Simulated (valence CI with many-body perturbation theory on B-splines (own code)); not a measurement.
## Fr46+: one-electron terms

Computed by configuration interaction combined with many-body perturbation theory (CI+MBPT): five valence electrons over a frozen Dirac-Fock core [Kr], a basis of 7 s, 7 p, 8 d, 6 f, 4 g, 1 h functions for each j, with the one-electron correlation potential Σ1, the two-electron term Σ2, the three-electron term Σ3, Breit, model QED; selected CI, second order for the rest, scaled by the run's own slope (own B-spline code, finite nucleus).

The last digits are not significant, and no measured levels were compared; by estimate large intervals hold to a few tenths of a per cent, small ones and those within an open d or f shell to about a per cent. Excitations out of the core, of the other parity, are not computed and may begin above about 167 eV (a cautious bound); beyond it only levels of the ground parity were kept, without lifetimes.

These are the spectroscopic orbitals of the CI (the correlating ones are not listed), shaped by the core and the other valence electrons. h is the expectation value of the core's Dirac-Fock operator, without the valence repulsion; Σ1 is computed up to l = 3 at one energy for each symmetry, that of its lowest orbital but kept below the first core excitation, so for empty shells it is not the orbital's own correlation shift; Breit and QED include the response of the core.

```
Orbital  h (hartree)  Σ1 (cm⁻¹)  Breit (cm⁻¹)  QED (cm⁻¹)  ⟨r⟩ (bohr)
  5s1/2      -70.914     -12127         10070        7651      0.5651
  6s1/2      -46.418      -4884          5360        4140      0.8623
  7s1/2      -32.775      -2559          3120        2460       1.225
  5p1/2      -68.435     -12434         15417         610      0.5683
  6p1/2      -45.068      -5151          8403         343      0.8709
  7p1/2      -31.961      -2738          4935         208       1.240
  5p3/2      -64.849     -10410          8312        1125      0.6024
  6p3/2      -43.148      -4515          4635         634      0.9113
  7p3/2       -30.81      -2448          3114         386       1.287
  4d3/2      -101.92     -24496         16653       -1362      0.3332
  5d3/2      -61.055     -11804          7296        -487      0.5970
  6d3/2      -41.074      -5429          3957        -254      0.9206
  4d5/2      -100.22     -23280         10304        -495      0.3402
  5d5/2      -60.293     -11528          4607        -121      0.6055
  6d5/2      -40.656      -5277          2521       -57.2      0.9308
  4f5/2      -91.004     -48859          5422       -1271      0.3101
  5f5/2       -56.31     -11491          2479        -468      0.5899
  4f7/2      -90.513     -41770          1496        -919      0.3130
  5f7/2       -56.08     -11000           825        -315      0.5930
  5g7/2      -53.118                    -85.2        -221      0.5497
  5g9/2      -53.034                     -510        -157      0.5512
```

Among the shells of the start configuration 4d5, Σ1 is largest in size for 4d3/2, where it is 0.11 % of h.

Lowest root of each symmetry, sizes in configuration state functions:

```
   J  Parity  Roots  Reference  Variational  Second order  Change by selected CI (cm⁻¹)  Change by second order (cm⁻¹)
 1/2    even      4         77        21596        181073                        -10854                            -23
 3/2    even      7        141        26642        418385                         -9699                            -61
 5/2    even     10        183        28006        546533                         -9567                           -106
 7/2    even      7        192        25357        626178                         -9491                           -192
 9/2    even      5        181        25543        550492                        -10048                           -201
11/2    even      3        150        25783        400639                         -9679                            -67
13/2    even      1        112        20235        402628                         -9721                            -30
 1/2     odd      9         27        31987        459695                        -17048                           -101
 3/2     odd     15         48        31910        861567                        -15439                           -286
 5/2     odd     20         61        30998       1148792                        -18112                           -453
 7/2     odd     22         63        30869       1388390                        -18389                           -545
 9/2     odd     19         54        29244       1416884                        -17460                           -787
11/2     odd     16         42        30021       1316379                        -16869                           -702
13/2     odd     10         28        29735        889724                        -16806                           -560
15/2     odd      6         15        30409        559005                        -17462                           -253
17/2     odd      4          6        31611        506681                        -15789                           -130
19/2     odd      2          2        26682        305738                        -16159                            -16
```

Cost: the calculation behind this took 8.2 min of wall time on one thread of Intel Xeon at 2.3 GHz. The host was shared, so the time is rough.
